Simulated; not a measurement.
The numbers below are computed, except where a source is named.
Species: the osmium ion Os31+. Configuration: [Kr] 4d9 (the NIST ground configuration).

Level of theory: scalar-relativistic Kohn-Sham, TASK exchange with Perdew-Wang LDA correlation, spin-unpolarised, spherical densities, finite nucleus; meta-GGA in the generalised Kohn-Sham scheme; Fermi nuclear charge, rms radius 5.4126 fm (a radial shooting solver on a logarithmic mesh with Libxc functionals).

Energy parts (hartree):
total: -16762.9329
kinetic: 18626.4068
electron-nucleus: -39542.5909
Hartree: 4442.9167
exchange-correlation: -289.6655

Orbitals (lengths in bohr, moments of r in powers of bohr; <r^-3> diverges for s and p1/2; r(90%) holds 90 % of the orbital's charge):
| orbital | occ. | eigenvalue (hartree) | <r^-3> | r(90%) | <r> | <r^2> |
|---|---|---|---|---|---|---|
| 1s | 2 | -2759.802 | - | 0.0324 | 0.01775 | 0.0004341 |
| 2s | 2 | -517.1427 | - | 0.116 | 0.07497 | 0.006656 |
| 2p | 6 | -455.8147 | 21870 | 0.110 | 0.06734 | 0.005544 |
| 3s | 2 | -153.3380 | - | 0.283 | 0.1931 | 0.04263 |
| 3p | 6 | -135.2438 | 5008 | 0.289 | 0.1935 | 0.04337 |
| 3d | 10 | -115.1076 | 631.5 | 0.271 | 0.1751 | 0.03583 |
| 4s | 2 | -62.10191 | - | 0.576 | 0.4054 | 0.1848 |
| 4p | 6 | -55.63040 | 1441 | 0.603 | 0.4211 | 0.2005 |
| 4d | 9 | -47.80727 | 173.1 | 0.621 | 0.4255 | 0.2069 |

The highest occupied level is 4d at -1300.9 eV. The density falls to 0.001 e/bohr^3 at r = 1.17 bohr. The electron density at the nucleus is 1.796e+06 e/bohr^3 (large components only).

The run behind this needed 0.11 s of wall time on one thread (processor not recorded).
